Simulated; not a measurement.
Input:

Input:
```yaml
crystal:
  periodic: [false, false, false]
  atoms:
    - {symbol: Ca, position_ang: [0.16818963, 0.03966886, 0.10784314]}
    - {symbol: F, position_ang: [0.89604762, 0.79497334, -1.62098023]}
    - {symbol: O, position_ang: [-1.19157903, -0.83678527, 1.32656272]}
    - {symbol: H, position_ang: [-1.89558885, -1.25385498, 1.81945753]}
basis:
  gaussian:
    orbitals: def2-TZVP
hamiltonian:
  xc: {name: PBE0}
```

**Question.** Predict the final energy.

**Answer.** -853.10778 Eh (PBE0/def2-TZVP). The basis has 104 functions.
